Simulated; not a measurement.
The gradient vanishes at this geometry of O2Si.

```xyz
3

O      0.0000     0.0000    -1.5273
Si     0.0000     0.0000     0.0000
O      0.0000     0.0000     1.5273
```
Charge 0, spin multiplicity 1.

### Question
A frequency calculation with PBE/def2-TZVP, restricted as run follows. What does it show?

### Answer
Minimum. Modes (cm⁻¹): 274, 274, 956, 1392. The multiplicity was held at 1, that of the molecule's known closed-shell ground state; other spin states were not compared.
